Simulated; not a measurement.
Program: an electronic-structure code.

The input (input.yaml):

```yaml
crystal:
  periodic: [false, false, false]
  atoms:
    - { symbol: B, position_ang: [-0.740728, 0.442868, -0.73336] }
    - { symbol: Ga, position_ang: [0.623009, -0.248039, 0.676718] }
    - { symbol: F, position_ang: [1.154529, -1.909109, 0.371235] }
    - { symbol: H, position_ang: [-1.919282, 0.311762, -0.581508] }
    - { symbol: H, position_ang: [-0.379593, 0.990834, -1.732715] }
    - { symbol: H, position_ang: [1.304065, 0.347684, 1.95353] }
basis:
  gaussian: { orbitals: def2-TZVP }
hamiltonian:
  xc: pbe0
  dispersion: d4
neb:
  order_check: false
  images: 5
  f_tol: 0.05
  max_iterations: 8
  final_atoms:
    - { symbol: B, position: [-0.74107022, 0.4429592, -0.73288559] }
    - { symbol: Ga, position: [0.62239462, -0.24840717, 0.67685179] }
    - { symbol: F, position: [1.17376385, -1.90025605, 0.35635483] }
    - { symbol: H, position: [-0.38318948, 1.01893832, -1.71737223] }
    - { symbol: H, position: [-1.91752784, 0.28204618, -0.5947] }
    - { symbol: H, position: [1.28762906, 0.34071953, 1.96565121] }
  initial_path: idpp
```

Command:

```bash
$ dft run input.yaml --threads 2 --pin off --max-ram 3072MiB --backend cpu --events-out ev --progress --plain --runs-dir out
```

Q: Does this input run?

A: The input was rejected before any iteration.

```
Error: 6 input errors — fix all and re-run
  1. invalid value for `neb.final_atoms`: atom 0 takes position alone, and under basis.gaussian position_ang alone
  2. invalid value for `neb.final_atoms`: atom 1 takes position alone, and under basis.gaussian position_ang alone
  3. invalid value for `neb.final_atoms`: atom 2 takes position alone, and under basis.gaussian position_ang alone
  4. invalid value for `neb.final_atoms`: atom 3 takes position alone, and under basis.gaussian position_ang alone
  5. invalid value for `neb.final_atoms`: atom 4 takes position alone, and under basis.gaussian position_ang alone
  6. invalid value for `neb.final_atoms`: atom 5 takes position alone, and under basis.gaussian position_ang alone
```

Run time: the PBE0-D4/def2-TZVP path search behind this (6 atoms in its input) lasted 0.03 s of wall time on 2 threads of Arm Neoverse V1. The host was shared, so the time is rough. The program was a development build.
